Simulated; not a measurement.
`CSC[SiH3]` and `C[Se]C[SiH3]` differ in one element.

PBE0-D4/def2-TZVP geometries, multiplicity 1. Each molecule was computed in one conformer, which needn't be the lowest.

Scalar relativity is left out up to krypton. Spin–orbit coupling is left out; it splits and shifts lone-pair levels of the heavy atoms by tenths of an eV.

| property | `CSC[SiH3]` |
| --- | --- |
| size of the dipole moment (PBE/def2-TZVPP) / D | 1.84 |
| HOMO–LUMO gap (B3LYP/def2-TZVPP) / eV | 6.37 |
| LUMO energy (B3LYP/def2-TZVPP) / eV | 0.20 |
| HOMO–LUMO gap (ωB97M-V/def2-TZVPP) / eV | 10.67 |
| HOMO energy (B3LYP/def2-TZVPP) / eV | -6.17 |
| HOMO energy (PBE/def2-TZVPP) / eV | -5.17 |

(1) What does the change do to each property? (Estimate.)

## Answers

(1) The calculation gave: 
```tsv
property	`C[Se]C[SiH3]`	shift
size of the dipole moment (PBE/def2-TZVPP) / D	1.83	-0.01
HOMO–LUMO gap (B3LYP/def2-TZVPP) / eV	5.81	-0.56
LUMO energy (B3LYP/def2-TZVPP) / eV	-0.12	-0.32
HOMO–LUMO gap (ωB97M-V/def2-TZVPP) / eV	10.21	-0.46
HOMO energy (B3LYP/def2-TZVPP) / eV	-5.94	0.23
HOMO energy (PBE/def2-TZVPP) / eV	-5.01	0.16
```

With PBE0 the HOMO rises by 0.23 eV and the LUMO falls by 0.33 eV, so the gap narrows by about 0.56 eV. PBE moves the HOMO by 0.16 eV and ωB97M-V by 0.25 eV. Dipoles are sizes alone; their direction can turn.

Positive LUMOs are unbound, so they and the gaps depend on the basis.

B3LYP here is the variant with VWN-RPA as its local correlation; programs differ in this.

Wall times of runs on species here (12 atoms): PBE0-D4/def2-TZVPP single point (2 runs), 3.1 to 3.7 s each; B97M-V/def2-TZVPP single point (2 runs), 8 to 9 s each; wB97M-V/def2-TZVPP single point (2 runs), 12 s each; PBE0-D4/def2-TZVP relaxation (2 runs), 16 to 25 s each; PBE0-D4/def2-TZVP vibrational analysis (2 runs), 2.2 to 3.2 min each. They ran on 4 threads of Arm Neoverse V2 or Intel Xeon at 2.8 GHz. The hosts were shared with other jobs. The program was a development build.
